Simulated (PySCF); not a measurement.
Species: Ga(AsMe3)Et3, C₉H₂₄AsGa.
SMILES: `C[CH2][Ga]([CH2]C)([CH2]C)<-[As](C)(C)C`

The closed-shell ground state was solved at several levels (PySCF, density fitting, gas phase). Isolated species at its PBE0-D3(BJ)/def2-SVP geometry (one conformer only). Relativistic effects, spin–orbit coupling among them, are left out although an element past zinc is present.

```json
{"level": "PBE0/pcSseg-1 (pcSseg-2 on Ga)", "basis functions": "377", "total energy (Eh)": "-4516.9352", "HOMO (eV)": "-6.27", "LUMO (eV)": "0.62", "gap (eV)": "6.89", "dipole (D)": "4.17"}
{"level": "PBE0/def2-SVPD", "basis functions": "448", "total energy (Eh)": "-4516.4243", "HOMO (eV)": "-6.28", "LUMO (eV)": "0.19", "gap (eV)": "6.47", "dipole (D)": "4.12"}
{"level": "B3LYP/pcSseg-1 (pcSseg-2 on Ga)", "basis functions": "377", "total energy (Eh)": "-4518.0284", "HOMO (eV)": "-6.06", "LUMO (eV)": "0.40", "gap (eV)": "6.46", "dipole (D)": "4.06"}
```

(1) Estimate the row for PBE/pcSseg-1 (pcSseg-2 on Ga), a basis of 377 functions; the other rows only guide the guess.

(2) Over all these levels, which gives the widest orbital gap and which the narrowest?

(3) In the pcSseg-1 (pcSseg-2 on Ga) basis, how does the gap go with the fixed share of exact exchange?

(4) How far do the dipole and the HOMO energy spread over the levels?

Results:

(1) Total energy -4516.7724 Eh, HOMO -5.09 eV, LUMO -0.20 eV, gap 4.89 eV, dipole 4.04 D.

(2) PBE0/pcSseg-1 (pcSseg-2 on Ga) (global hybrid, 25 % exact exchange) has the widest, 6.89 eV, and PBE/pcSseg-1 (pcSseg-2 on Ga) (GGA) the narrowest, 4.89 eV. The two share the basis. From the narrowest to the widest the HOMO moves by -1.18 eV and the LUMO by +0.82 eV.

(3) PBE (0 %) 4.89 eV; B3LYP (20 %) 6.46 eV; PBE0 (25 %) 6.89 eV. Each rise in the share widens the gap here.

(4) The dipole runs from 4.04 to 4.17 D (mean 4.10 D) and the HOMO from -6.28 to -5.09 eV.

Wall-clock times with 35 atoms in the input: B3LYP/pcSseg-1 Ga:pcSseg-2 NMR shielding, 4.9 min; PBE0/pcSseg-1 Ga:pcSseg-2 NMR shielding, 6.1 min; PBE/pcSseg-1 Ga:pcSseg-2 NMR shielding, 7.5 min; TDDFT PBE0/def2-SVPD, 11 min. They ran on 2 threads of Intel Xeon at 2.5 GHz. This isn't a like-for-like benchmark. The hosts were shared with other jobs, which can slow a run.
